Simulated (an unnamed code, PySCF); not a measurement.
Gas-phase reaction R1 → P1, each structure at its B3LYP-D3(BJ)/def2-TZVP stationary point, reached from a drawn start; harmonic modes at that level show minima.
R1, FH7OSi2 (SMILES F.[SiH3]O[SiH3]) (charge 0, multiplicity 1):
```xyz
11

Si     1.5385     0.0772     0.4753
O     -0.0064    -0.0995    -0.1187
Si    -1.5033     0.5148     0.2723
H      2.4122    -0.7964    -0.3274
H      1.9483     1.4928     0.3504
H      1.5584    -0.3199     1.9001
H     -1.8271     0.1505     1.6689
H     -2.4722    -0.0793    -0.6655
H     -1.4739     1.9876     0.1392
H     -0.0702    -1.1738    -1.4776
F     -0.1041    -1.7538    -2.2169
```
P1, FH7OSi2 (SMILES F[SiH3].O[SiH3]) (charge 0, multiplicity 1):
```xyz
11

Si    -1.80364     0.68921    -0.16376
O     -0.53784     0.40296     0.87348
H     -1.54712     1.88204    -1.00433
H     -1.89864    -0.51923    -1.00268
H     -3.06258     0.90053     0.58889
H     -0.31758     1.06948     1.52901
Si     1.77233    -0.85623    -0.13707
F      3.11142    -1.56024    -0.70181
H      1.21837    -0.06486    -1.25277
H      2.19776    -0.00341     0.98958
H      0.86742    -1.94035     0.28144
```

P less R. No zero-point or thermal terms. One arrangement of each flexible species, with no search for the lowest. No counterpoise correction.

Programs: the unnamed code with Gaussian orbitals; PySCF for the D3/D4 terms. All values are computed, each at the level named.

Task: Estimate the reaction energy that HF/aug-cc-pV(T+d)Z returns for this input.

Result: -20 kJ/mol

Task: Estimate the reaction energy that PBE-D3(BJ)/def2-TZVPPD returns for this input.

Result: -12 kJ/mol

Task: Give the reaction energy at the level BLYP-D4/def2-TZVPPD.

Result: -12 kJ/mol
